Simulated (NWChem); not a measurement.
Molecule: GaH$_{3}$OF$_{2}$; SMILES of its parts O.[F][GaH][F]

```xyz
7

Ga    -0.3339    -0.3459     0.0000
H     -0.7936    -1.8284     0.0000
F     -0.3692     0.6693    -1.4611
F     -0.3692     0.6693     1.4611
O      1.7730    -0.0678     0.0000
H      1.8031     0.5232    -0.7792
H      1.8031     0.5232     0.7792
```
Atoms are numbered in this order, from 1.

Computed with NWChem. The geometry was optimised at B3LYP/6-31G* (spherical d). Total energies compare along this basis series because the functional is fixed.

| level | basis functions | energy (Ha) | highest occupied level (eV) | orbital gap (eV) | dipole (D) |
|---|---|---|---|---|---|
| PBE0/pcseg-1 | 84 | -2200.8732 | -9.75 | 9.56 | 2.59 |
| PBE0/aug-pcseg-1 | 132 | -2200.8955 | -9.81 | 8.92 | 2.58 |
| PBE0/pcseg-2 | 175 | -2201.3136 | -9.74 | 9.22 | 2.61 |
| PBE0/STO-3G | 36 | -2174.5291 | -0.28 | 4.69 | 3.70 |
| PBE0/def2-SVP | 89 | -2200.6866 | -9.49 | 9.63 | 2.64 |
